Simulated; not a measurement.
The same molecule with X = B, Al, Ga, In. PBE0-D4/def2-TZVP geometries, multiplicity 1. Each molecule was computed in one conformer, which needn't be the lowest.

Elements past krypton have def2 core potentials. Scalar relativity is left out up to krypton.

| X | molecule | mean X–C bond length / Å | mean X–F bond length / Å | LUMO energy (PBE0/def2-TZVPP) / eV | HOMO–LUMO gap (PBE/def2-TZVPP) / eV | HOMO–LUMO gap (PBE0/def2-TZVPP) / eV |
| --- | --- | --- | --- | --- | --- | --- |
| B | `CCB(F)F` | 1.558 | 1.323 | 0.39 | 7.23 | 9.82 |
| Al | `C[CH2][Al]([F])[F]` | 1.937 | 1.645 | -0.52 | 5.83 | 7.99 |
| In | `C[CH2][In]([F])[F]` | 2.137 | 1.946 | -1.64 | 4.78 | 6.98 |

Q: Give the row for X = Ga, `C[CH2][Ga]([F])[F]`. (Estimate.)

A: the program gave:
| X | molecule | mean X–C bond length / Å | mean X–F bond length / Å | LUMO energy (PBE0/def2-TZVPP) / eV | HOMO–LUMO gap (PBE/def2-TZVPP) / eV | HOMO–LUMO gap (PBE0/def2-TZVPP) / eV |
| --- | --- | --- | --- | --- | --- | --- |
| Ga | `C[CH2][Ga]([F])[F]` | 1.948 | 1.750 | -0.73 | 5.89 | 8.18 |

From B to In the mean X–C bond length rises at each step, by 0.579 Å in all; the mean X–F bond length rises at each step, by 0.623 Å in all; the LUMO energy (PBE0/def2-TZVPP) falls at each step, by 2.03 eV in all; the HOMO–LUMO gap (PBE/def2-TZVPP) isn't monotonic: highest at B, lowest at In; the HOMO–LUMO gap (PBE0/def2-TZVPP) isn't monotonic: highest at B, lowest at In. Bonds lengthen as the atom grows down the group.

Positive LUMOs are unbound, so they and the gaps depend on the basis.

Wall times of runs on species here (10 atoms): PBE0-D4/def2-TZVPP single point (4 runs), 1.9 to 3.1 s each; PBE0-D4/def2-TZVP relaxation (4 runs), 14 to 65 s each; PBE0-D4/def2-TZVP vibrational analysis (4 runs), 89 s to 2.6 min each. They ran on 4 threads of Arm Neoverse V1 or Arm Neoverse V2. The hosts were shared, so the times are rough. The program was a development build.
